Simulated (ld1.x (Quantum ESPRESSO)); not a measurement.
Results of a calculation; reference values are marked as such.
**Pseudopotentials across the periodic table**

Generated with ld1.x 7.5 (TM, RRKJ, ultrasoft, PAW), atompaw 4.2 or ONCVPSP 4.0.1. The cutoff is in Ry: for ld1.x and atompaw files where the sum of valence levels is converged to 10 mRy in a Bessel basis, for ONCV files where the hardest occupied wave has 1 mHa per electron of residual kinetic energy. The error is the largest all-electron minus pseudo excitation energy over each file’s own four to seven test configurations (ionisations up to +4, promotions, holes and added fractions of an electron), all of which were solved. The labels leave out finer settings (local radius, basis sizes, second energies), which also bear on the numbers. Spin-polarised tests are not counted. The rows are a selection from randomly drawn settings: files with unsolved tests, undetermined cutoffs or missed reference levels are left out.

A true bound ghost makes a file unfit for plane-wave use even where its test errors are small: the radial tests pick states by their node count and pass the ghost by.

| element | potential | cutoff (Ry) | largest error (meV) | bound ghosts |
| --- | --- | --- | --- | --- |
| He | PAW, PBEsol, non-relativistic, rc 0.65/0.45 (sp), local smoothed, core correction no, reference 1s1 | 80 | -0.1 | none |
| N | TM, LDA (PZ), non-relativistic, rc 0.75/1.20/1.25 (spd), local p, core correction yes, reference 2s2 2p2.75 | 110 | +38 | none |
| Ar | ultrasoft, PBE, non-relativistic, rc 1.25/1.15 (sp), local smoothed, core correction no, reference 3s2 3p4 | 25 | +18 | none |
| Ar | ultrasoft, PBE, non-relativistic, rc 1.35/0.95 (sp), local smoothed, core correction yes, reference 3s2 3p6 | 70 | -140 | p |
| Mo | TM, PBE, scalar-relativistic, rc 2.25/3.65/2.55 (spd), local s, core correction yes, reference 4d5 5s1 5p0 | 30 | -596 | none |
| Cd | ultrasoft, revPBE, scalar-relativistic, rc 2.30/3.00 (sp), local smoothed, core correction yes, reference 5s2 5p0 | 6 | -285 | none |
| Cf | PAW, revPBE, scalar-relativistic, rc 2.10/2.30/3.80/1.55 (spdf), local smoothed, core correction yes, reference 5f10 6s2 6p6 6d0 7s1.75 7p0.25 | 80 | -103 | s |

(1) Fill in the row for Cl: TM, LDA (PZ), non-relativistic, rc 1.05/1.40 (sp), local s, core correction yes, reference 3s2 3p5.

Answers

(1) cutoff 70 Ry, largest error +256 meV, bound ghosts: none.

Time and hardware: 8 timed runs behind this took 0.45 to 5.3 s of wall time each (median 1.2 s), on one thread (processor not recorded).
